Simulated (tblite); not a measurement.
Parent: `[CH3:1][CH2:2][SiH2:3][S:4][SiH3:5]` with C1–C2–Si3–S4 180°, C2–Si3–S4–Si5 180°, C2H10SSi2.

Structures optimised with GFN2-xTB, isolated species. One conformer each, not checked by frequencies here.

```
coordinate of the parent    value
                   C1–C2  1.523 Å
                  C2–Si3  1.892 Å
                  Si3–S4  2.153 Å
                  S4–Si5  2.140 Å
               C1–C2–Si3   112.3°
               C2–Si3–S4   106.2°
              Si3–S4–Si5   103.3°
```

How does the shared frame change in `[CH3:1][CH2:2][Si@@H:3]([S:4][SiH3:5])[CH:6]1[CH2:7][CH2:8]1` with C1–C2–Si3–S4 -175°, C2–Si3–S4–Si5 -60°, C2–Si3–C6–C7 -90°, C5H14SSi2? Atoms pair as C1 = C1, C2 = C2, Si3 = Si3, S4 = S4, Si5 = Si5 (parent first).

| parent | relative | value in the relative | change |
| --- | --- | --- | --- |
| C1–C2 | C1–C2 | 1.524 Å | +0.001 |
| C2–Si3 | C2–Si3 | 1.902 Å | +0.010 |
| Si3–S4 | Si3–S4 | 2.168 Å | +0.015 |
| S4–Si5 | S4–Si5 | 2.137 Å | -0.003 |
| C1–C2–Si3 | C1–C2–Si3 | 112.6° | +0.3 |
| C2–Si3–S4 | C2–Si3–S4 | 109.7° | +3.5 |
| Si3–S4–Si5 | Si3–S4–Si5 | 104.3° | +1.0 |

Of the parent's bonds, Si3–S4 changes most (+0.015 Å). Bonds of the relative outside the shared frame: Si3–C6 1.880, C6–C7 1.506, C7–C8 1.489, C6–C8 1.505 Å. Point group Cs → C1.

How does the shared frame change in `[CH3:1][CH2:2][Si@@H:3]([PH2:4])[S:5][SiH3:6]` with C1–C2–Si3–P4 -172°, C2–Si3–P4–H -178° and -85°, C2–Si3–S5–Si6 -62°, C2H11PSSi2? Atoms pair as C1 = C1, C2 = C2, Si3 = Si3, S4 = S5, Si5 = Si6 (parent first).

```
    parent    relative  value in the relative  change
     C1–C2       C1–C2                1.523 Å   0.000
    C2–Si3      C2–Si3                1.908 Å  +0.016
    Si3–S4      Si3–S5                2.162 Å  +0.009
    S4–Si5      S5–Si6                2.148 Å  +0.008
 C1–C2–Si3   C1–C2–Si3                 113.0°    +0.7
 C2–Si3–S4   C2–Si3–S5                 110.9°    +4.7
Si3–S4–Si5  Si3–S5–Si6                 103.8°    +0.5
```

Of the parent's bonds, C2–Si3 changes most (+0.016 Å). Bonds of the relative outside the shared frame: Si3–P4 2.250 Å. Point group Cs → C1.

The numbers are calculated, not measured.

Cost: 3 timed runs behind this (GFN2-xTB geometry optimisation; inputs of 15 to 22 atoms) took 1.2 to 9.7 s of wall time each, on one thread of Intel Xeon at 2.5 GHz. The hosts were shared with other jobs.
